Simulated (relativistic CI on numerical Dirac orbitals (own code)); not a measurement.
**At¹²⁺: sensitivity of the levels to the model**

Base calculation: Dirac-Coulomb-Breit CI, orbitals from a KLI potential per configuration, model QED (radiative potential, 1s self-energy scaled to tabulated hydrogen-like ionisation energies), unscaled Slater integrals.

Configuration list (outside the closed core [Kr] 4d10 4f14): 5s2 5p6 5d5, 5s2 5p6 5d4 5f, 5s2 5p6 5d4 6s, 5s2 5p5 5d6, 5s2 5p6 5d4 6p, 5s 5p6 5d6, 5s2 5p6 5d3 6s 6p, 5s2 5p6 5d3 5f 6s, 5s2 5p6 5d4 7s, 5s2 5p6 5d3 6s2, 5s2 5p6 5d2 5f 6s2, 5s2 5p6 5d2 6s2 6p, 5s2 5p6 5d2 6s2 7s, 5p6 5d7, 5p5 5d8. Double excitations out of closed p, d and f shells are left out; levels of such configurations are missing from the list, as are those of other unlisted configurations, and high levels can miss mixing partners.

Variants: (1) P86 correlation estimate; (2) Breit term removed; (3) only the first 3 configurations. Shifts of the energy above 5s2 5p6 5d5 6S_5/2, in cm⁻¹, for the lowest level and the first level of each name with at least 55 % of one term (blank where a level changes its place among those of its configuration and J or its character, or is not in the variant):

```
                Level    Base   Δ(1)   Δ(2)   Δ(3)
   5s2 5p6 5d5 6S_5/2       0      0      0      0
   5s2 5p6 5d5 4P_1/2   56645     +4   +594   +566
  5s2 5p6 5d5 2I_11/2   80459     -1  +1220   -398
   5s2 5p6 5d5 4D_1/2   83971     +4  +1202   +485
  5s2 5p6 5d5 2I_13/2   89035     -2  +1329   -527
   5s2 5p6 5d5 2G_7/2  103306     +5  +1240   +527
   5s2 5p6 5d5 2S_1/2  114771     +6  +1157  +1158
  5s2 5p6 5d5 2H_11/2  133043      0  +2023   -202
   5s2 5p6 5d5 2P_3/2  152117     +7  +1085  +1072
   5s2 5p6 5d5 2P_1/2  172609     +8  +1688  +1283
5s2 5p6 5d4 6s 6D_3/2  443418  +6816   -196   -479
5s2 5p6 5d4 6s 6D_5/2  456933  +6817    +80   -503
5s2 5p6 5d4 6s 6D_7/2  463888  +6816    +76   -502
5s2 5p6 5d4 6s 4D_3/2  473495  +6814    -79   -264
```

At this charge energies of transitions that change n are usually good to better than 1 %, and those within a shell (Δn = 0) to a few per cent. Terms inside the open d or f shell come out 10 to 20 % too wide with unscaled integrals. Levels and lines within the n = 5 or 6 shells can be off by up to 10 % or somewhat more, and those that change n by about 2 %, since core polarisation is missing.

Ionisation energy from the two ground configurations alone: base 235.606 eV; P86 correlation estimate 237.284 eV. The NIST ASD value (theoretical) is 236 eV.

LS names give the leading component of a level, which can be under half, so a name can repeat, a term be missing and a line seem to break the LS rules.

Timing: 4 timed runs behind this took 0.29 to 1.4 s of wall time each, on one thread of Intel Xeon 6975P-C (Granite Rapids). The hosts were shared with other jobs, which can slow a run.
